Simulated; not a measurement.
Reactions of `[CH3][GeH]([SH])[Cl]`.

Isolated molecules relaxed with PBE0-D4/def2-TZVP; ΔE leaves out vibrations. CCSD(T)/CBS is the MP2 limit (def2-TZVPP, def2-QZVPP) plus CCSD(T) − MP2 in def2-TZVPP, frozen cores. This one scheme is used for every species, atoms too. Double bonds are as drawn, so ΔE can hold a change between cis and trans. Functionals use def2-TZVPP. No spin–orbit coupling; open shells (•) take unrestricted orbitals. Spin–orbit coupling would lower the free atoms: a little for Cl. Elements past krypton have def2 core potentials. For Ge, Ta outer-core shells are correlated without core-valence functions, so the limit isn't a true one: a few kJ/mol of doubt a bond, and 10 to 20 or more in all where bonds break to atoms. Scalar relativity is left out up to krypton. Each species was taken in one conformer, which may not be the lowest.

| reaction | r2SCAN-D4 (kJ/mol) | CCSD/CBS(def2) (kJ/mol) | MP2/CBS(def2) (kJ/mol) |
| --- | --- | --- | --- |
| `[CH3][GeH]([SH])[Cl]` + `CCCCSC` → `C[S][GeH]([CH3])[Cl]` + `CCCCS` | 15 | 12 | 14 |
| `[CH3][GeH]([SH])[Cl]` → `S[CH2][GeH2][Cl]` | 118 | 112 | 115 |
| `[CH3][GeH]([SH])[Cl]` + CH₃OH → `C[O][GeH]([CH3])[SH]` + HCl | 43 | 42 | 43 |
| `[CH3][GeH]([SH])[Cl]` + NH₃ → `[CH3][GeH]([NH2])[Cl]` + H₂S | 37 | 32 | 37 |
| `[CH3][GeH]([SH])[Cl]` + CH₃SH → `C[S][GeH]([CH3])[Cl]` + H₂S | 6 | 5 | 3 |
| `[CH3][GeH]([SH])[Cl]` + `C=C[Si](N)(O)Cl` → `C=C[Si](N)(Cl)OC` + `[SH][GeH2][Cl]` | 96 | 98 | 108 |
| `[CH3][GeH]([SH])[Cl]` → Cl• + `[CH3][GeH][SH]`• | 413 | 417 | 450 |
| `[CH3][GeH]([SH])[Cl]` + `N/C(F)=C/[SiH3]` → `[CH3][GeH]([NH2])[Cl]` + `F/C(S)=C\[SiH3]` | 60 | 52 | 51 |
| `[CH3][GeH]([SH])[Cl]` + NH₃ → `[CH3][GeH]([NH2])[SH]` + HCl | 81 | 74 | 77 |
| `[CH3][GeH]([SH])[Cl]` + `[NH]=[Ta]([NH2])([NH2])[NH2]` → `C[N]=[Ta]([NH2])([NH2])[NH2]` + `[SH][GeH2][Cl]` | 61 | 65 | 64 |

(1) Give the CCSD(T)/CBS values in the same order. (Estimate.)

Largest T1 diagnostic: 0.018, for `[NH]=[Ta]([NH2])([NH2])[NH2]`.

Answers

(1) The program gave: 13, 112, 41, 34, 4, 99, 427, 50, 75, 65 kJ/mol.

Wall-clock times of runs on species here (2 to 18 atoms): PBE0-D4/def2-TZVPP single point (21 runs), 0.2 to 12 s each on 2 to 4 threads, plus one NVIDIA H100 GPU for 7 of the runs; PBE0-D4/def2-TZVP vibrational analysis (14 runs), 1.5 s to 4.7 min each on 2 to 4 threads, plus one NVIDIA H100 GPU for 3 of the runs. They ran on various AMD EPYC, Arm Neoverse and Intel Xeon processors (where recorded). Some hosts and some GPUs were shared with other jobs. The program was a development build.
